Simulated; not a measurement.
Problem. Species: Db+. Configuration: [Rn] 5f14 6d2 7s2. Calculated with a radial shooting solver on a logarithmic mesh with Libxc functionals: scalar-relativistic Kohn-Sham, PBEsol, spin-unpolarised, spherical densities, finite nucleus; Fermi nuclear charge, rms radius 5.96 fm (estimated from 0.836 A^(1/3) + 0.57 fm). Some entries of the table are withheld. Estimate them.

orbital,occ.,eigenvalue (eV),<1/r> (bohr^-1),<r> (bohr)
1s,2,-161587.5,159.6,0.01106
2s,2,(1),37.72,0.04636
2p,6,-25008.49,28.72,0.04521
3s,2,-8390.539,13.66,0.1203
3p,6,-6531.996,11.19,(2)
3d,10,-5242.073,10.19,0.1173
4s,2,-2306.600,5.989,0.2573
4p,6,-1703.190,5.038,0.2836
4d,10,-1211.686,4.531,0.2928
4f,14,-730.9157,4.186,0.2806
5s,2,(3),2.805,0.5154
5p,6,-362.7153,2.347,0.5894
5d,10,(4),1.983,(5)
6s,2,-92.7106,1.209,1.109
6p,6,-45.6739,0.9225,1.407
5f,14,-32.3123,1.466,0.8980
7s,2,-13.4246,(6),2.892
6d,2,-10.7082,0.5604,2.282

Solution. 
(1) 2s eigenvalue (eV): -31898.38
(2) 3p <r> (bohr): 0.1279
(3) 5s eigenvalue (eV): -559.5527
(4) 5d eigenvalue (eV): -189.9694
(5) 5d <r> (bohr): 0.6747
(6) 7s <1/r> (bohr^-1): 0.4336

The calculation behind this needed 0.22 s of wall time on one thread (processor not recorded).
